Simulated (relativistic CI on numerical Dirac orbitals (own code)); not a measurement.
# What each ingredient does to the levels of At⁶⁷⁺

Base calculation: Dirac-Coulomb-Breit CI, separate exchange-only KLI orbitals for each configuration, model QED (radiative potential, 1s self-energy scaled to tabulated hydrogen-like ionisation energies), unscaled Slater integrals.

CI space (outside the closed core [Ne]): 3s2 3p6, 3s2 3p5 3d, 3s 3p6 3d, 3s2 3p5 4s, 3s2 3p5 4p, 3s2 3p5 4d, 3s2 3p5 4f, 3s 3p6 4s, 3p6 3d2, 3p5 3d3, 3p5 3d2 4s, 3p5 3d2 4p, 3p5 3d2 4d, 3p5 3d2 4f, 3p6 3d 4s, 3p5 3d 4s2, 3p5 3d 4s 4p, 3p5 3d 4s 4d, 3p5 3d 4s 4f. Double excitations out of closed p, d and f shells are left out; levels of such configurations are missing from the list, as are those of other unlisted configurations, and high levels can miss mixing partners.

The lowest level and the first level of each name with at least 55 % of one term (blank where a level has no safe partner in the second run):

```csv
Level,Base (eV),Shift (eV)
3s2 3p6 1S_0,0.00,0.00
3s2 3p5 3d 3P°_0,284.48,-0.26
3s2 3p5 3d 3P°_1,299.06,-0.26
3s2 3p5 3d 3F°_4,443.00,-0.27
3s2 3p5 3d 3D°_3,463.21,-0.27
3s2 3p5 3d 1P°_1,498.80,-0.27
3s2 3p5 3d 3F°_2,976.64,-0.27
3s 3p6 3d 3D_1,1252.02,-0.03
3s 3p6 3d 3D_2,1260.61,-0.03
3s 3p6 3d 3D_3,1401.11,-0.05
3s 3p6 3d 1D_2,1418.11,-0.05
3p6 3d2 3F_2,2523.71,-0.08
3p6 3d2 3P_0,2554.24,-0.01
3p6 3d2 3F_3,2667.99,-0.14
```

At this charge energies of transitions that change n are usually good to better than 1 %, and those within a shell (Δn = 0) to a few per cent.

(1) One thing was changed in a second run, which moved the levels as shown. Which?
A. configuration mixing switched off
B. Breit term removed
C. QED terms removed
D. one mean potential for all configurations

Results:

(1) D. One mean potential for all configurations. One potential for all configurations removes the relaxation of the orbitals, which moves whole configurations and changes the integrals a little.

LS names give the leading component of a level, which can be under half, so a name can repeat, a term be missing and a line seem to break the LS rules.

Of two timed runs behind this, the shorter took 1.4 s of wall time and the longer 1.6 s, on one thread of Arm Neoverse V1. The hosts were shared with other jobs, which can slow a run.
